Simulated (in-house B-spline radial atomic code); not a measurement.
Ionisation energies with and without relativity, with size and susceptibility from the Dirac run. Dirac energy differences include first-order Breit, QED and recoil terms. NIST's values go from ground level to ground level; the uncertainty of those that are theory runs from under 0.1 % in few-electron ions to several per cent in heavy many-electron ones. Computed with a radial B-spline atomic code at the basis-set limit: non-relativistic Hartree-Fock and Dirac-Hartree-Fock, averages of the configuration (point nuclei without relativity, finite nuclei with it).

For ions that NIST doesn't list, the configuration is carried over from the isoelectronic series.

```csv
ion,configuration,configuration after,ionisation non-relativistic (eV),ionisation Dirac Breit and QED (eV),tabulated value (eV),tabulated kind,radius at density 0.001 (bohr),diamagnetic susceptibility (10⁻⁶ cm³/mol)
F+,[He] 2s2 2p4,[He] 2s2 2p3,36.56,36.55,34.97081,measured,2.698,-5.6347
At+,[Xe] 4f14 5d10 6s2 6p4,[Xe] 4f14 5d10 6s2 6p3,?,?,?,semi-empirical,?,?
Lr+,[Rn] 5f14 7s2,[Rn] 5f14 7s1,10.96,13.09,14.54,tabulated theory,4.672,-56.736
Db+,[Rn] 5f14 6d2 7s2,[Rn] 5f14 6d2 7s1,11.85,14.96,14,tabulated theory,4.579,-57.892
Sg+,[Rn] 5f14 6d3 7s2,[Rn] 5f14 6d3 7s1,?,?,?,semi-empirical,?,?
Hs+,[Rn] 5f14 6d5 7s2,[Rn] 5f14 6d5 7s1,12.92,17.54,18.2,semi-empirical,4.344,-57.212
Fl+,[Rn] 5f14 6d10 7s2 7p1,[Rn] 5f14 6d10 7s2,12.16,12.98,-,-,4.28,-59.21
```

Q: Fill in the row of At+.

A: ionisation non-relativistic (eV): 17.77; ionisation Dirac Breit and QED (eV): 18.10; tabulated value (eV): 17.88; radius at density 0.001 (bohr): 4.343; diamagnetic susceptibility (10⁻⁶ cm³/mol): -50.983.

Q: Fill in the row of Sg+.

A: ionisation non-relativistic (eV): 12.24; ionisation Dirac Breit and QED (eV): 15.84; tabulated value (eV): 17.1; radius at density 0.001 (bohr): 4.503; diamagnetic susceptibility (10⁻⁶ cm³/mol): -57.842.

Cost: 28 timed runs behind this took 0.03 to 3 s of wall time each (median 0.48 s), on one thread (processor not recorded).
